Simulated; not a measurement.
Po4+, configuration [Xe] 4f14 5d9.75 6s2 7s0.25 (fractional occupations, a model configuration). Method: Dirac Kohn-Sham, RPBE, spin-unpolarised, spherical densities, finite nucleus; open shells are shared between the two j in proportion to 2j + 1; Fermi nuclear charge, rms radius 5.5628 fm; computed with a radial shooting solver on a logarithmic mesh with Libxc functionals.

Normalised radial functions P(r) = r R(r) (large component), r in bohr:

| r | 4f7/2 | 5d3/2 | 5d5/2 |
|---|---|---|---|
| 0.0005966 | 0.0000 | 0.0000 | 0.0000 |
| 0.0007001 | 0.0000 | 0.0000 | 0.0000 |
| 0.000815 | 0.0000 | 0.0000 | 0.0000 |
| 0.0009564 | 0.0000 | 0.0000 | 0.0000 |
| 0.001113 | 0.0000 | 0.0000 | 0.0000 |
| 0.001307 | 0.0000 | 0.0001 | 0.0000 |
| 0.001533 | 0.0000 | 0.0001 | 0.0000 |
| 0.001785 | 0.0000 | 0.0001 | 0.0000 |
| 0.002095 | 0.0000 | 0.0002 | 0.0001 |
| 0.002439 | 0.0000 | 0.0003 | 0.0001 |
| 0.002862 | 0.0000 | 0.0004 | 0.0002 |
| 0.003358 | 0.0000 | 0.0005 | 0.0003 |
| 0.00391 | 0.0000 | 0.0008 | 0.0004 |
| 0.004588 | 0.0000 | 0.0011 | 0.0006 |
| 0.005341 | 0.0000 | 0.0016 | 0.0010 |
| 0.006268 | 0.0000 | 0.0024 | 0.0015 |
| 0.007355 | 0.0001 | 0.0036 | 0.0023 |
| 0.008563 | 0.0001 | 0.0052 | 0.0035 |
| 0.01005 | 0.0002 | 0.0076 | 0.0053 |
| 0.0117 | 0.0003 | 0.0109 | 0.0080 |
| 0.01373 | 0.0006 | 0.0160 | 0.0121 |
| 0.01611 | 0.0011 | 0.0232 | 0.0181 |
| 0.01875 | 0.0018 | 0.0329 | 0.0264 |
| 0.02201 | 0.0032 | 0.0470 | 0.0387 |
| 0.02562 | 0.0055 | 0.0651 | 0.0548 |
| 0.03007 | 0.0095 | 0.0905 | 0.0777 |
| 0.03528 | 0.0162 | 0.1233 | 0.1081 |
| 0.04108 | 0.0266 | 0.1620 | 0.1444 |
| 0.0482 | 0.0441 | 0.2101 | 0.1906 |
| 0.05612 | 0.0698 | 0.2606 | 0.2401 |
| 0.06585 | 0.1109 | 0.3138 | 0.2940 |
| 0.07728 | 0.1718 | 0.3584 | 0.3418 |
| 0.08997 | 0.2537 | 0.3818 | 0.3708 |
| 0.1056 | 0.3708 | 0.3721 | 0.3702 |
| 0.1239 | 0.5233 | 0.3133 | 0.3230 |
| 0.1442 | 0.7001 | 0.2037 | 0.2255 |
| 0.1693 | 0.9119 | 0.0347 | 0.0678 |
| 0.197 | 1.1220 | -0.1591 | -0.1196 |
| 0.2312 | 1.3277 | -0.3614 | -0.3227 |
| 0.2714 | 1.4870 | -0.5115 | -0.4830 |
| 0.3159 | 1.5673 | -0.5583 | -0.5481 |
| 0.3707 | 1.5575 | -0.4739 | -0.4884 |
| 0.4316 | 1.4558 | -0.2642 | -0.3027 |
| 0.5065 | 1.2666 | 0.0594 | 0.0017 |
| 0.5943 | 1.0232 | 0.4251 | 0.3590 |
| 0.6919 | 0.7765 | 0.7414 | 0.6796 |
| 0.8119 | 0.5340 | 0.9769 | 0.9308 |
| 0.9452 | 0.3425 | 1.0718 | 1.0474 |
| 1.109 | 0.1935 | 1.0345 | 1.0338 |
| 1.302 | 0.0972 | 0.8884 | 0.9068 |
| 1.515 | 0.0447 | 0.6946 | 0.7236 |
| 1.778 | 0.0170 | 0.4811 | 0.5126 |
| 2.07 | 0.0058 | 0.3038 | 0.3314 |
| 2.429 | 0.0015 | 0.1647 | 0.1845 |
| 2.851 | 0.0003 | 0.0772 | 0.0891 |
| 3.319 | 0.0001 | 0.0321 | 0.0383 |
| 3.895 | 0.0000 | 0.0104 | 0.0129 |
| 4.534 | 0.0000 | 0.0029 | 0.0037 |
| 5.321 | 0.0000 | 0.0006 | 0.0008 |
| 6.244 | 0.0000 | 0.0001 | 0.0001 |
| 7.269 | 0.0000 | 0.0000 | 0.0000 |
| 8.531 | 0.0000 | 0.0000 | 0.0000 |
| 9.931 | 0.0000 | 0.0000 | 0.0000 |
| 11.65 | 0.0000 | 0.0000 | 0.0000 |

4f7/2: eigenvalue -213.62 eV, 0 radial nodes, <r> = 0.432 bohr, 90 % of the charge inside 0.681 bohr. 5d3/2: eigenvalue -77.832 eV, 2 radial nodes at r = 0.174, 0.493 bohr, <r> = 1.13 bohr, 90 % of the charge inside 1.67 bohr. 5d5/2: eigenvalue -74.268 eV, 2 radial nodes at r = 0.179, 0.506 bohr, <r> = 1.16 bohr, 90 % of the charge inside 1.72 bohr.

Time and hardware: the calculation behind this took 0.16 s on one thread of Arm Neoverse V2. The host was shared with other jobs.
